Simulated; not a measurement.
Reactions of C₈H₁₆ (`CC(C)=CC(C)(C)C`).

Isolated molecules relaxed with PBE0-D4/def2-TZVP; ΔE leaves out vibrations. CCSD(T)/CBS adds triple-zeta CCSD(T) − MP2 to the extrapolated MP2 energy (def2 sets, frozen cores). This one scheme is used for every species. DFT in def2-TZVPP. Elements past krypton have def2 core potentials. For Ge, Sn outer-core shells are correlated without core-valence functions, which leaves a few kJ/mol of doubt a bond. Scalar relativity is left out up to krypton. Each species was taken in one conformer, which may not be the lowest.

```
                                                                              reaction  PBE0-D4 (kcal/mol)  CCSD(T)/CBS(def2) (kcal/mol)
                                             `CC(C)=CC(C)(C)C` → `C=C(C)C` + `C=C(C)C`                21.9                          20.4
                `CC(C)=CC(C)(C)C` + `[OH][Ge][Cl]` → `CC(C)(C)[O][Ge][Cl]` + `C=C(C)C`                 4.0                           4.1
`CC(C)=CC(C)(C)C` + `[CH3][SnH]([NH2])[F]` → `[CH3][SnH]([F])[NH]C(C)(C)C` + `C=C(C)C`                 3.0                           2.3
                                                    `CC(C)=CC(C)(C)C` → `CC1(C)CCCCC1`               -22.6                         -20.3
                                                      `CC(C)=CC(C)(C)C` → `CCC1CCCCC1`               -21.6                         -18.5
                                      `CC(C)=CC(C)(C)C` + HCl → `CC(C)=CCl` + `CC(C)C`                 0.5                           2.9
                                                   `CC(C)=CC(C)(C)C` → `C=C(C)C(CC)CC`                -0.6                          -0.5
                                                 `CC(C)=CC(C)(C)C` → `CC(C)/C=C/C(C)C`                -0.7                          -0.4
                                             `CC(C)=CC(C)(C)C` → `C[C@@H]1CCCC[C@H]1C`               -20.3                         -17.7
                                            `CC(C)=CC(C)(C)C` → `C[C@@H]1CCCC[C@@H]1C`               -21.3                         -18.6
```

Largest T1 diagnostic: 0.014, for `[OH][Ge][Cl]`.

Wall-clock times of runs on species here (2 to 24 atoms): PBE0-D4/def2-TZVPP single point (15 runs), 0.2 to 20 s each on 2 to 6 threads, plus one NVIDIA H100 GPU for 9 of the runs; PBE0-D4/def2-TZVP vibrational analysis (6 runs), 1.5 s to 2.3 min each on 2 to 4 threads, plus one NVIDIA H100 GPU for one of the runs. They ran on various AMD EPYC, Arm Neoverse and Intel Xeon processors (where recorded). Some hosts and some GPUs were shared, and the program was a development build.
